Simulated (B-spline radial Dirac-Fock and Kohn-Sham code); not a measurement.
Method: multi-electron Dirac-Fock with separately optimised hole states, Breit and Lamb-shift corrections added in first order. Computed with a radial B-spline solver. Free neutral atoms up to Cf, the lines Kα1, Kβ1, Lα1, Lβ1, Lβ2, Lγ1, Lℓ and Mα1 where both subshells are closed (so no Lα of most 3d metals and no Mα of most lanthanides); Na, Y were not searched.

Problem. In Lβ1 is computed at 3488.2 eV. Which of the searched lines of other elements lie within 61 eV and could overlap it in an energy-dispersive spectrum?

Solution. I Lℓ at 3482.5 eV (-6); Ag Lγ1 at 3521.4 eV (+33); Cd Lβ2 at 3529.9 eV (+42); Am Mα1 at 3444.8 eV (-43); Sn Lα1 at 3444.7 eV (-43); Cm Mα1 at 3537.7 eV (+49).
